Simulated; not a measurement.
Computed with an electronic-structure code on PBE0-D4/def2-TZVP structures; ΔE is electronic, products minus reactants. CCSD(T)/CBS adds triple-zeta CCSD(T) − MP2 to the extrapolated MP2 energy (def2 sets, frozen cores). This one scheme is used for every species. DFT in def2-TZVPP.

Reaction (ligand exchange at the Si–C bond): `C[Si](F)(F)C#N` + H–F → `C[Si](F)(F)F` + `C#N`

`C[Si](F)(F)C#N`:

```xyz
9

C     0.732   -0.554   -0.865
Si   -0.326    0.620    0.053
F     0.428    1.970    0.371
F    -1.642    0.977   -0.743
C    -0.871   -0.067    1.677
N    -1.179   -0.547    2.676
H     1.628   -0.792   -0.288
H     0.191   -1.483   -1.060
H     1.038   -0.123   -1.821
```

H–F:

Cartesian coordinates in Å:
```
F -0.271 -0.175 -0.328
H 0.271 0.175 0.328
```

`C[Si](F)(F)F`:

Cartesian coordinates in Å:
```
C 0.676 -0.554 -0.466
Si -0.572 0.469 0.394
F -0.240 2.009 0.289
F -2.015 0.263 -0.212
F -0.659 0.117 1.931
H 0.718 -0.295 -1.525
H 1.665 -0.394 -0.032
H 0.427 -1.613 -0.379
```

`C#N`:

Z-matrix (Å, degrees):
```
C
N 1 1.146
H 1 1.069 2 180.0
```

CCSD(T)/CBS gives -1.27 eV.

Question: Another level gave -1.33 eV. Which?
A. HF/def2-TZVPP
B. PBE-D4/def2-TZVPP
C. r2SCAN/def2-TZVPP
D. PBE0/def2-TZVPP

Answer: C. r2SCAN -1.33, PBE0 -1.25, PBE-D4 -1.18, HF/def2-TZVPP -1.46 eV.

Largest T1 diagnostic among the species: 0.014.

From BLYP to BHLYP (50 % exact exchange), in def2-TZVPP and without D4, ΔE moves by −0.08 eV. At CCSD(T), def2-SVP lies +0.03 eV from the extrapolated value and def2-TZVPP −0.00 eV. In def2-TZVPP, CCSD(T) changes the Hartree–Fock value by +0.18 eV (the triples alone add +0.03 eV) and MP2 changes it by +0.21 eV.

CCSD(T)/CBS has its own doubt, a few kJ/mol and more with outer-core shells, so smaller differences from it don't rank the levels.

Wall times of runs on species here (2 to 9 atoms): PBE-D4/def2-TZVPP single point (4 runs), 0.2 to 1.8 s each; PBE0-D4/def2-TZVPP single point (4 runs), 0.15 to 1.9 s each; CCSD(T)/def2-SVP single point (4 runs), 0.15 to 4 s each; PBE0-D4/def2-TZVP relaxation (4 runs), 0.76 to 17 s each; CCSD(T)/def2-TZVPP single point (4 runs), 0.25 s to 1.9 min each; PBE0-D4/def2-TZVP vibrational analysis (4 runs), 1.2 to 95 s each. They ran on 2 to 4 threads of Arm Neoverse V2 (where recorded). Some hosts were shared, so the times are rough. The program was a development build.
